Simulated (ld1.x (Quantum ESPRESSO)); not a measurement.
## Ba: RRKJ pseudisation with PBE, scalar-relativistic reference atom.

ld1.x (Quantum ESPRESSO) 7.5 was run on this input:

```
&input
   title='Ba', zed=56., rel=1, dft='PBE', iswitch=3,
   config='[Xe] 5d0 6s2 6p0',
   nld=3, rlderiv=3.50, eminld=-4.0, emaxld=5.0, deld=0.02
 /
 &inputp
   pseudotype=2, tm=.false., rho0=0.005, lloc=-1, rcloc=2.85,
   nlcc=.false.,
   file_pseudopw='Ba.UPF', file_wfcaegen='ae.wfc', file_wfcncgen='nc.wfc', file_beta='beta', file_chi='chi'
 /
3
5S  1  0   2.00   0.00  2.50  2.50  0.0
5P  2  1   6.00   0.00  1.70  1.70  0.0
5D  3  2   0.00   0.00  3.20  3.20  0.0
 &test
   configts(1)='5s2 5p6 5d0 6s2 6p0'
 /
```

Command:

```bash
ld1.x < Ba.in > Ba.out
```

Resulting log (shortened: banner, matrices, multipoles, cross overlaps and the repeated all-electron block are left out):

```
[... start of the log left out ...]
     s(2P/2P) =  1.000000  <r> =   0.0962  <r2> =    0.0113  r(max) =   0.0742
     s(3S/3S) =  1.000000  <r> =   0.2919  <r2> =    0.0974  r(max) =   0.2657
     s(3P/3P) =  1.000000  <r> =   0.2899  <r2> =    0.0975  r(max) =   0.2591
     s(4S/4S) =  1.000000  <r> =   0.6739  <r2> =    0.5124  r(max) =   0.6217
     s(4P/4P) =  1.000000  <r> =   0.7155  <r2> =    0.5822  r(max) =   0.6535
     s(3D/3D) =  1.000000  <r> =   0.2666  <r2> =    0.0839  r(max) =   0.2148
     s(5S/5S) =  1.000000  <r> =   1.6386  <r2> =    3.0189  r(max) =   1.4728
     s(5P/5P) =  1.000000  <r> =   1.9202  <r2> =    4.1873  r(max) =   1.6689
     s(4D/4D) =  1.000000  <r> =   0.8004  <r2> =    0.7442  r(max) =   0.6957
     s(5D/5D) =  1.000000  <r> =   3.5600  <r2> =   15.5520  r(max) =   2.4897
     s(6S/6S) =  1.000000  <r> =   4.7902  <r2> =   25.9466  r(max) =   4.1564
     s(6P/6P) =  1.000000  <r> =   6.4470  <r2> =   47.4223  r(max) =   5.4040

     ------------------------ End of All-electron run ------------------------

     --------------------- Generating NC pseudopotential ---------------------

      Generating local potential from pseudized AE potential:
      Matching radius rcloc =   2.8500

      Local pseudo, rcloc= 2.857 Estimated cut-off energy=     3.06 Ry

      Wfc   5S  rcut= 2.521  Estimated cut-off energy=        8.60 Ry
      Using 4 Bessel functions for this wfc, rho(0) = 0.005
      This function has    0 nodes for 0 < r <    2.521

      Wfc   5P  rcut= 1.690  Estimated cut-off energy=       60.87 Ry
     l=   1 Node at 0.40137798
      This function has    1 nodes for 0 < r <    1.690

 %%%%%%%%%%%%%%%%%%%%%%%%%%%%%%%%%%%%%%%%%%%%%%%%%%%%%%%%%%%%%%%%%%%%%%%%%%%%%%
     Error in routine compute_phi (1):
     phi has nodes before r_c
 %%%%%%%%%%%%%%%%%%%%%%%%%%%%%%%%%%%%%%%%%%%%%%%%%%%%%%%%%%%%%%%%%%%%%%%%%%%%%%

     stopping ...
```

The run stopped because the RRKJ expansion in Bessel functions gave a pseudo-wave with a node inside its radius.

The run took about 0.12 s on one core of a shared server CPU.
